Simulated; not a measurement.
Po4+, 80 electrons, occupied as [Hg] (the NIST ground configuration). Calculated with a radial shooting solver on a logarithmic mesh with Libxc functionals: scalar-relativistic Kohn-Sham, r2SCAN, spin-polarised, spherical densities, finite nucleus; meta-GGA in the generalised Kohn-Sham scheme; Fermi nuclear charge, rms radius 5.5628 fm.

Unscreened Slater integrals over Kohn-Sham orbitals (hartree). They are taken over the spin-up orbitals. Empty in this configuration: 6p.

F0(6s,6s): 0.47889
F0(6s,5d): 0.56033
G2(6s,5d): 0.11406
F0(6s,5p): 0.58261
G1(6s,5p): 0.050019
F0(6s,5s): 0.59253
G0(6s,5s): 0.029558
F0(6s,6p): 0.43408
G1(6s,6p): 0.27740
F0(5d,5d): 0.78046
F2(5d,5d): 0.41187
F4(5d,5d): 0.27706
F0(5d,5p): 0.85987
F2(5d,5p): 0.44131
G1(5d,5p): 0.54262
G3(5d,5p): 0.33933
F0(5d,5s): 0.89562
G2(5d,5s): 0.37013
F0(5d,6p): 0.48583
F2(5d,6p): 0.16876
G1(5d,6p): 0.061996
G3(5d,6p): 0.055765
F0(5p,5p): 0.97558
F2(5p,5p): 0.52733
F0(5p,5s): 1.0331
G1(5p,5s): 0.69018
F0(5p,6p): 0.50076
F2(5p,6p): 0.13701
G0(5p,6p): 0.025046
G2(5p,6p): 0.034391
F0(5s,5s): 1.1060
F0(5s,6p): 0.50784
G1(5s,6p): 0.040245
F0(6p,6p): 0.40276
F2(6p,6p): 0.22263

Cost: the calculation behind this took 0.36 s of wall time on one thread (processor not recorded).
